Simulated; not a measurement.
Isolated molecules relaxed with PBE0-D4/def2-TZVP; ΔE leaves out vibrations. CCSD(T)/CBS adds triple-zeta CCSD(T) − MP2 to the extrapolated MP2 energy (def2 sets, frozen cores). DFT in def2-TZVPP. B3LYP here is the variant with VWN-RPA as its local correlation; programs differ in this. Each species was taken in one conformer, which may not be the lowest.

Reaction (isomerisation): `BN([SiH3])[SiH2]C` → `NB([SiH3])C[SiH3]`

`BN([SiH3])[SiH2]C`:

```xyz
15

B     0.359   -1.380   -1.205
N    -0.292   -0.259   -0.659
Si   -2.028   -0.055   -0.741
Si    0.696    0.961    0.140
C     1.380    0.327    1.749
H     1.557   -1.460   -1.123
H    -0.268   -2.248   -1.744
H    -2.372    1.121   -1.582
H    -2.628   -1.283   -1.314
H    -2.565    0.185    0.625
H     1.791    1.375   -0.773
H    -0.198    2.129    0.380
H     0.573    0.036    2.426
H     2.016   -0.545    1.578
H     1.980    1.096    2.242
```

`NB([SiH3])C[SiH3]`:

Z-matrix (Å, degrees):
```
Si
B 1 2.027
H 1 1.491 2 112.1
H 1 1.493 2 110.8 3 119.1
H 1 1.494 2 112.1 3 -121.0
C 2 1.569 1 121.6 3 -54.3
N 2 1.394 1 118.2 3 124.1
Si 6 1.879 2 110.6 1 88.8
H 6 1.097 2 112.4 1 -152.0
H 6 1.094 2 112.3 1 -30.3
H 7 1.006 2 123.5 1 -0.8
H 7 1.009 2 123.2 1 179.8
H 8 1.487 6 111.0 2 -55.3
H 8 1.489 6 111.0 2 -175.8
H 8 1.489 6 110.0 2 64.5
```

Problem. Is it downhill or uphill in electronic energy at CCSD(T)/CBS, and by how much? (Estimate.)

Solution. The program gave: Uphill: ΔE = +22.6 kcal/mol.

Problem. What do these levels give: PBE0-D4, B3LYP-D4, B2PLYP, r2SCAN, HF/def2-TZVPP, SCS-MP2/def2-TZVPP? (An estimate is asked.)

Solution. The calculation gave: PBE0-D4 17.4, B3LYP-D4 21.4, B2PLYP 22.6, r2SCAN 19.6, HF/def2-TZVPP 27.6, SCS-MP2/def2-TZVPP 25.1 kcal/mol.

Largest T1 diagnostic among the species: 0.013.

In def2-TZVPP, CCSD(T) changes the Hartree–Fock value by −5.5 kcal/mol (the triples alone add −0.7 kcal/mol) and MP2 changes it by −3.3 kcal/mol. From PBE to PBE0 (25 % exact exchange), in def2-TZVPP and without D4, ΔE moves by +2.3 kcal/mol.

Wall-clock times of runs on species here (15 atoms): PBE0-D4/def2-TZVPP single point (2 runs), 1.8 to 3 s each on 2 to 4 threads, plus one NVIDIA H100 GPU for one of the runs; B3LYP-D4/def2-TZVPP single point (2 runs), 2.8 to 3.3 s each on 2 to 4 threads, plus one NVIDIA H100 GPU for one of the runs; PBE0-D4/def2-TZVP vibrational analysis, 90 s on one NVIDIA H100 GPU, with 2 threads; CCSD(T)/def2-TZVPP single point (2 runs), 5.5 s to 4 min each on 2 to 4 threads, plus one NVIDIA H100 GPU for one of the runs. They ran on AMD EPYC 7R13 or AMD EPYC 9R45. The hosts and some GPUs were shared with other jobs. The program was a development build.
